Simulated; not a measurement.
Consider the substitution at a C–B bond: `CBC` + `C=C(O)[SiH3]` → `C=C([SiH3])OC` + `BC`.

Gas-phase electronic energies from the program, PBE0-D4/def2-TZVP geometries. CCSD(T)/CBS is the MP2 limit (def2-TZVPP, def2-QZVPP) plus CCSD(T) − MP2 in def2-TZVPP, frozen cores. This one scheme is used for every species. Functionals use def2-TZVPP. B3LYP here is the variant with VWN-RPA as its local correlation; programs differ in this. One conformer a species, not always the lowest.

`CBC`:

Cartesian coordinates in Å:
```
C 0.607 -1.234 -0.132
B -0.261 0.003 -0.507
C -0.453 1.233 0.429
H 1.551 -1.111 -0.687
H 0.194 -2.183 -0.483
H 0.870 -1.312 0.925
H -0.815 0.009 -1.577
H -0.508 2.187 -0.102
H 0.264 1.306 1.250
H -1.448 1.102 0.886
```

`C=C(O)[SiH3]`:

Cartesian coordinates in Å:
```
C 0.281 1.358 0.825
C 0.495 0.191 0.219
O 1.759 -0.332 0.212
Si -0.902 -0.738 -0.618
H 1.087 1.898 1.310
H -0.710 1.790 0.843
H 1.775 -1.170 -0.255
H -0.580 -0.940 -2.057
H -2.161 0.030 -0.473
H -1.045 -2.088 -0.007
```

`C=C([SiH3])OC`:

Z-matrix (Å, degrees):
```
Si
C 1 1.877
H 1 1.486 2 110.2
H 1 1.486 2 110.2 3 -119.7
H 1 1.485 2 108.2 3 120.2
O 2 1.356 1 111.9 3 60.0
C 2 1.336 1 122.5 3 -120.0
C 6 1.409 2 117.2 1 180.0
H 7 1.081 2 119.1 1 -0.0
H 7 1.083 2 123.8 1 180.0
H 8 1.095 6 111.0 2 -60.7
H 8 1.089 6 106.5 2 -179.9
H 8 1.095 6 111.1 2 60.8
```

`BC`:

```xyz
7

B    -0.826   -0.299   -0.036
C     0.643    0.175    0.085
H    -1.135   -1.158   -0.812
H    -1.697    0.230    0.596
H     1.395   -0.566   -0.194
H     0.716    0.975   -0.674
H     0.904    0.643    1.035
```

Problem. Is it downhill or uphill in electronic energy at CCSD(T)/CBS, and by how much? (Best estimate.)

Solution. Computed: Uphill: ΔE = +84.0 kJ/mol.

Problem. What do these levels give: r2SCAN-D4, PBE0-D4, ωB97M-V, B2PLYP, PBE, r2SCAN, B3LYP, HF/def2-TZVPP, CCSD/def2-TZVPP, CCSD(T)/def2-TZVPP, SCS-MP2/def2-QZVPP, HF/CBS(def2)? (Estimate.)

Solution. Computed: r2SCAN-D4 87.3, PBE0-D4 87.3, ωB97M-V 84.5, B2PLYP 81.0, PBE 89.5, r2SCAN 88.0, B3LYP 82.5, HF/def2-TZVPP 72.1, CCSD/def2-TZVPP 80.4, CCSD(T)/def2-TZVPP 80.2, SCS-MP2/def2-QZVPP 79.5, HF/CBS(def2) 72.3 kJ/mol.

Largest T1 diagnostic among the species: 0.013.

In def2-TZVPP, CCSD(T) changes the Hartree–Fock value by +8.1 kJ/mol (the triples alone add −0.3 kJ/mol) and MP2 changes it by +10.2 kJ/mol.

Wall times of runs on species here (7 to 13 atoms): PBE0-D4/def2-TZVPP single point (4 runs), 1.3 to 3 s each on 2 to 4 threads; CCSD(T)/def2-QZVPP single point, 6.5 s on one NVIDIA H100 GPU, with 2 threads; B97M-V/def2-TZVPP single point (3 runs), 3.1 to 9 s each on 2 threads; MP2/def2-QZVPP single point (3 runs), 20 to 23 s each on 2 to 4 threads; PBE0-D4/def2-TZVP relaxation (4 runs), 12 to 52 s each on 2 to 4 threads; PBE0-D4/def2-TZVP vibrational analysis (3 runs), 38 s to 2.1 min each on 2 threads. The processor was Arm Neoverse V2 (where recorded). Some hosts and some GPUs were shared, and the program was a development build.
